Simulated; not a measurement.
The iron ion Fe2+, configuration [Ar] 3d6. Calculated with a radial shooting solver on a logarithmic mesh with Libxc functionals: scalar-relativistic Kohn-Sham, exchange-only LDA, spin-polarised, spherical densities, finite nucleus; open shells are filled with parallel spins first; Fermi nuclear charge, rms radius 3.7377 fm.

Local quantities along the radius. ELF = 1/(1 + alpha^2) is the electron localisation function; alpha = (tau - tau_W)/tau_unif compares the Pauli kinetic energy density with that of the uniform gas (summed over spins); s = |grad rho|/(2 (3 pi^2)^(1/3) rho^(4/3)) is the reduced gradient; 4 pi r^2 rho is in e/bohr; -r V(r) is the screened charge that the Kohn-Sham potential of spin up presents (atomic units). tau is taken from the large components.

r (bohr)    ELF    alpha       s  4 pi r^2 rho  -r V(r)
0.002871  1.000  0.01650  0.4651         1.173    25.73
0.003739  1.000  0.01719  0.4521         1.883    25.65
0.004868  1.000  0.01835  0.4455         2.982    25.54
0.00639   1.000  0.02023  0.4449         4.701    25.39
0.008321  0.999  0.02306  0.4505         7.142    25.21
0.01083   0.999  0.02750  0.4628         10.53    24.97
0.01422   0.999  0.03500  0.4838         15.08    24.66
0.01852   0.998  0.04763  0.5144         20.29    24.26
0.02411   0.995  0.07116  0.5581         25.59    23.77
0.0314    0.986   0.1193  0.6181         29.74    23.15
0.04121   0.948   0.2336  0.6967         31.32    22.38
0.05366   0.797   0.5049  0.7697         29.60    21.47
0.06988   0.462    1.078  0.7607         26.12    20.39
0.09099   0.280    1.603  0.5593         24.40    19.15
0.1194    0.406    1.208  0.3252         27.43    17.68
0.1555    0.692   0.6670  0.3172         33.02    16.10
0.2025    0.821   0.4668  0.4552         34.40    14.39
0.2637    0.752   0.5745  0.6665         27.34    12.62
0.3461    0.322    1.452  0.7954         16.87    10.77
0.4507    0.198    2.016  0.3898         13.07    8.980
0.5868    0.581   0.8498  0.2314         15.59    7.241
0.7703    0.785   0.5237  0.4156         16.16    5.580
1.003     0.741   0.5916  0.6618         11.51    4.303
1.306     0.523   0.9557  0.9895         5.794    3.447
1.701     0.225    1.854   1.454         2.225    2.931
2.232     0.065    3.797   2.240        0.6707    2.608
2.907     0.014    8.279   3.908        0.1616    2.390
3.785     0.002    24.33   8.353       0.02514    2.221
4.928     0.000    113.9   22.64      0.002041    2.101

On this mesh the ELF has minima near r = 0.091, 0.39 bohr, which separate the shells, and maxima near 0.20 (0.82), 0.77 (0.78).

The run behind this took 0.14 s of wall time on one thread (processor not recorded).
